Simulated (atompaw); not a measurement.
# Pseudopotential generation for erbium (Er): PAW (atompaw), PBE, scalar-relativistic.

The input file (atompaw 4.2.0.5):

```
Er 68
GGA-PBE scalarrelativistic loggrid 2001 logderivrange -2 5 176
6 6 5 4 0 0
6 0 1.75
6 1 0.25
5 2 0
4 3 12
0 0 0
c
c
c
c
c
v
c
c
c
c
v
c
c
v
v
3
3.00 2.75 2.35 2.40
y
2.55
n
y
0.35
n
y
2.85
n
y
1.85
n
custom polynom2 7 10 vanderbiltortho sinc
4 0 troulliermartins
3.00
3.00
3.00
3.00
3.00
3.00
0.65
0.65
PWSCFOUT
UPFDX 0.0125d0 UPFXMIN -7.d0 UPFZMESH 68.d0
END
```

Command:

```bash
atompaw < Er.input > Er.log
```

Resulting log (summary file):

```
[... start of the log left out ...]
         rc =    3.0020980371954722
        irc =         1518
   rc_shape =    2.7669654499996348
    rc_vloc =    2.3505048179496919
    rc_core =    2.4152843993151061
   Vloc: Norm-conserving Troullier-Martins with l= 4;e=   0.0000E+00
   Projector type: improved polynomial pseudization + Vanderbilt ortho.
   Sinc^2 compensation charge shape zeroed at   2.7670E+00

 Number of basis functions     8
 No.   n  nodes  l      Energy         Cp coeff         Occ
  1    6    5    0   -0.2986030E+00  0.1678746E+02  0.1750000E+01
  2  999    6    0    0.2550000E+01  0.1399607E+00  0.0000000E+00
  3    6    4    1   -0.9679010E-01  0.1626606E+04  0.2500000E+00
  4  999    5    1    0.3500000E+00  0.1069873E+03  0.0000000E+00
  5    5    2    2   -0.8769428E-01  0.1927742E+02  0.0000000E+00
  6  999    3    2    0.2850000E+01 -0.1293992E+01  0.0000000E+00
  7    4    0    3   -0.2596247E+00 -0.2352974E+00  0.1200000E+02
  8  999    1    3    0.1850000E+01 -0.1126478E+01  0.0000000E+00

 Eigenvalues of overlap operator (in the basis of projectors):
    1       -3.83205352E+02
    2       -3.20023695E-06
    3        5.65385899E-02
    4        1.22846049E+00
    5        1.67078792E+00
    6        1.75808059E+01
    7        4.63974296E+04
    8        7.07132545E+04

The overlap operator has at least one negative eigenvalue!
It might be not positive definite...
Program is stopping.
This probably means that your projectors are too similar
or that your PAW basis is incomplete.
Advice: try to change your input parameters (f.i. : reference energies).
```

The run stopped because the overlap operator built from these waves and projectors is not positive definite.

The run took about 2 min on one core of a shared server CPU.
